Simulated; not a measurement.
Reactions of ClH8NOSi3, SMILES `N[Si]([SiH3])(Cl)O[SiH3]`.

Computed with an electronic-structure code on PBE0-D4/def2-TZVP structures; ΔE is electronic, products minus reactants. CCSD(T)/CBS is the MP2 limit (def2-TZVPP, def2-QZVPP) plus CCSD(T) − MP2 in def2-TZVPP, frozen cores. This one scheme is used for every species. DFT in def2-TZVPP. B3LYP here is the variant with VWN-RPA as its local correlation; programs differ in this. Each species was taken in one conformer, which may not be the lowest.

```csv
reaction,B3LYP-D4 (eV),CCSD(T)/CBS(def2) (eV)
`N[Si]([SiH3])(Cl)O[SiH3]` + `C=C[Si](O)(O)O` → `C=C[Si](O)(O)O[SiH3]` + `N[SiH](Cl)O[SiH3]`,-1.12,-1.14
`N[Si]([SiH3])(Cl)O[SiH3]` + `OC[SiH2]S` → `[SiH3]OC[SiH2]S` + `N[SiH](Cl)O[SiH3]`,-0.96,-0.98
`N[Si]([SiH3])(Cl)O[SiH3]` + `C=CS` → `C=CS[SiH3]` + `N[SiH](Cl)O[SiH3]`,-0.57,-0.64
`N[Si]([SiH3])(Cl)O[SiH3]` + H₂ → `N[SiH]([SiH3])Cl` + `O[SiH3]`,1.14,1.12
`N[Si]([SiH3])(Cl)O[SiH3]` + `N[Si]O` → `N[Si](N)([SiH3])Cl` + `O[Si]O[SiH3]`,0.00,0.00
`N[Si]([SiH3])(Cl)O[SiH3]` + `B1[SiH2]S1` → `N[SiH]([SiH3])O[SiH3]` + `ClB1[SiH2]S1`,0.37,0.43
`N[Si]([SiH3])(Cl)O[SiH3]` + H₂ → `N[SiH](Cl)O[SiH3]` + SiH₄,-0.25,-0.28
`N[Si]([SiH3])(Cl)O[SiH3]` → `N[SiH](Cl)O[SiH3]` + `[SiH2]`,2.38,2.37
`N[Si]([SiH3])(Cl)O[SiH3]` + `C[SiH]([SiH3])CF` → `FC[SiH]([SiH3])[SiH3]` + `CO[Si](N)([SiH3])Cl`,1.91,1.98
`N[Si]([SiH3])(Cl)O[SiH3]` → `N[Si]Cl` + `[SiH3]O[SiH3]`,1.44,1.50
```

Largest T1 diagnostic: 0.017, for `B1[SiH2]S1`.

Wall times of runs on species here: PBE0-D4/def2-TZVP vibrational analysis (18 runs), 0.15 s to 4.9 min each. They ran on 2 to 4 threads of various AMD EPYC, Arm Neoverse and Intel Xeon processors (where recorded), plus one NVIDIA H100 GPU for one of the runs. Some shared hosts and GPUs; development build.
